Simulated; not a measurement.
Kinetic energies: the exact non-interacting value of the Kohn-Sham orbitals and orbital-free approximations, as 100 (|E| - |E exact|)/|E exact|, negative where the magnitude is too small. Species: Ir41+ [Kr]; Hg+ [Xe] 4f14 5d10 6s1; Ru3+ [Kr] 4d5. Calculated with a radial shooting solver on a logarithmic mesh with Libxc functionals: non-relativistic Kohn-Sham, PBE, spin-polarised, spherical densities, point nucleus. Every spin shell is full or empty, so the densities are truly spherical. Functionals are evaluated on that one density, not self-consistently.

functional         Ir41+      Hg+     Ru3+
exact (hartree)  15740.2  18408.0  4439.37
Thomas-Fermi       -5.06    -4.62    -5.49
von Weizsacker    -61.19   -64.60   -56.60
TF + vW           +33.74   +30.78   +37.91
TF + vW/9          -0.75    -0.69    -0.67
TF + vW/5          +2.70    +2.46    +3.19
LC94               -0.03    +0.02    +0.08
revAPBEK           +0.17    +0.18    +0.34
Thakkar            -0.74    -0.78    -0.51
LKT               +17.66   +15.91   +20.21
PG1               +13.83   +12.40   +15.92
DePristo-Kress     -0.21    -0.20    -0.06
Ernzerhof          -0.48    -0.48    -0.36

Cost: 3 timed runs behind this needed 0.23 to 0.38 s of wall time each, on one thread (processor not recorded).
